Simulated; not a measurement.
Neutral copernicium inside a hard spherical wall (all orbitals vanish at R), configuration held at [Rn] 5f14 6d10 7s2 and not refilled when levels cross. Method: scalar-relativistic Kohn-Sham, r2SCAN, spin-unpolarised, spherical densities, finite nucleus; meta-GGA in the generalised Kohn-Sham scheme; Fermi nuclear charge, rms radius 6.07 fm (estimated from 0.836 A^(1/3) + 0.57 fm); computed with a radial shooting solver on a logarithmic mesh with Libxc functionals. Eigenvalues in eV, with the zero of energy where the potential of the charges vanishes at infinity; a dash marks a level that is unbound or too diffuse for the functional's potential to be trusted. A positive occupied level is held by the wall or, in an anion where self-interaction has pushed it up, behind a barrier. The pressure on the wall is -dE/dV.

R (bohr)  E (hartree)  kinetic (hartree)    e(5f)    e(6p)   e(7s)   e(6d)  e(7p, empty)  e(7d, empty)  pressure (GPa)
free      -46915.1857          62086.928  -73.625  -62.590  -9.613  -8.407             -             -               0
20        -46915.1857          62086.928  -73.625  -62.590  -9.613  -8.407             -             -        < 0.0001
15        -46915.1857          62086.928  -73.625  -62.590  -9.613  -8.407        -0.378             -        < 0.0001
12        -46915.1857          62086.928  -73.625  -62.590  -9.613  -8.407        -0.335         2.681        < 0.0001
10        -46915.1857          62086.929  -73.623  -62.588  -9.612  -8.406        -0.240         3.729        0.000571
7         -46915.1835          62086.955  -73.520  -62.488  -9.527  -8.315         0.491         7.714           0.171
6         -46915.1743          62087.046  -73.223  -62.201  -9.274  -8.059         1.445        11.028            1.23
5         -46915.1246          62087.442  -72.160  -61.194  -8.323  -7.159         3.889        17.463            9.68
2         -46894.2783          62179.067   -4.459   -1.430  111.44  65.333        180.83        259.65           31200

Cost: 9 timed runs behind this needed 0.21 to 0.23 s of wall time each (median 0.22 s), on one thread (processor not recorded).
